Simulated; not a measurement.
Valence configurations of Lv I (all share [Rn]). All-electron calculation, scalar-relativistic Kohn-Sham, PBE, spin-polarised, spherical densities, point nucleus; open shells are filled with parallel spins first (spin-orbit coupling, left out, can overturn this in heavy ions). Program: a radial shooting solver on a logarithmic mesh with Libxc functionals. Energies are relative to 5f14 6d10 7s2 7p4; eigenvalues in eV for spin up.

valence                E (eV)  moment (Bohr magnetons)    e(5f)    e(6d)   e(7p)    e(7s)
5f14 6d10 7s2 7p4       0.000                        2  -125.48  -26.322  -5.630  -22.290
5f14 6d10 7s1 7p5      17.241                        2  -127.89  -28.508  -6.347  -23.951
5f14 6d9 7s2 7p5       22.520                        2  -130.32  -29.993  -6.380  -24.508
5f14 6d10 7p6          35.578                        0  -130.14  -30.164  -6.658        -
5f13.5 6d10 7s2 7p4.5  61.791                        2  -131.84  -28.755  -6.014  -23.531
5f13.5 6d10 7s1 7p5.5  79.755                        2  -134.20  -30.891  -6.703  -25.139
5f13.5 6d9 7s2 7p5.5   86.075                        2  -136.68  -32.404  -6.732  -25.696
5f13 6d10 7s2 7p5      126.21                        2  -138.22  -31.189  -6.380  -24.745
5f12.5 6d10 7s2 7p5.5  193.29                        2  -144.63  -33.630  -6.733  -25.937

A standard periodic table (an extrapolation for this element) lists [Rn] 5f14 6d10 7s2 7p4 as the ground configuration; this level of theory agrees among the configurations tried. The energies are those of spherical high-spin densities, not of single terms.

Cost: 9 timed runs behind this took 0.42 to 0.55 s of wall time each (median 0.46 s), on one thread (processor not recorded).
